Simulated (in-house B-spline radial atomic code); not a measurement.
RPA and G0W0 on B3LYP (VWN-RPA): Rn⁸⁺

Configuration [Xe] 4f14 5d10, mean-field start B3LYP (VWN-RPA). Computed with a B-spline radial code for spherical atoms: all electrons, scalar-relativistic (spin-free one-electron X2C), finite nucleus, each spin shell either full or empty, empty states to l = 9 with an (l + 1/2)⁻⁴ tail; G0W0 by contour deformation at full frequency.

Without the two-electron picture change, the correlation of inner shells comes somewhat too large for so heavy an element.

Command:
```bash
python run_gw.py task.json out
```
Settings (radii: box in bohr, nucleus in fm):
```
Z                        86
electrons                78
configuration            [Xe] 4f14 5d10
hamiltonian              x2c
method                   b3lyp
lmax                     9
rms_radius               5.6915
spin_polarised           False
box_radius               7.7
intervals                65
```

Cost of the run: 4.9 s on 1 thread of Arm Neoverse V1, with other jobs on the host.

Energies (hartree):

```tsv
term	value
mean-field total	-23547.96367
Hartree-Fock functional on these orbitals	-23541.47203
direct second order	-7.8827
second-order exchange	1.959
SOSEX correction	1.8689
```

(1) What is the RPA correlation energy, and what remains with SOSEX?

Quasi-particle levels (eV):

| level | occupied | mean field | Σx - vxc | Σc | QP weight | G0W0 |
| --- | --- | --- | --- | --- | --- | --- |
| 5d | yes | -148.80 | -8.39 | ? | ? | ? |
| 4f | yes | -326.44 | -24.35 | 8.58 | 0.905 | -342.21 |
| 6s | no | -110.47 | 8.33 | -2.70 | 0.981 | -104.84 |

G0W0 = mean field + (Σx - vxc) + Σc, with Σc (partial-wave tail included) taken at the quasi-particle energy. Only the outer levels were computed. Levels of low weight are left out.

(2) Where does G0W0 put 5d?

## Answers

(1) RPA gives -7.0835 hartree (-2.47 eV per electron); RPA + SOSEX gives -5.2146, and the second-order doubles -5.9237 hartree (no singles). RPA lacks exchange-type terms and so overcorrelates at short range.

(2) At -157.67 eV, with Σc = -0.49 eV and a quasi-particle weight of 0.971. The tabulated removal energy is 154 ± 2.2 eV (NIST, tabulated theory); the calculation leaves out spin-orbit coupling, Breit and QED terms, and what these don't explain is the method's own error.
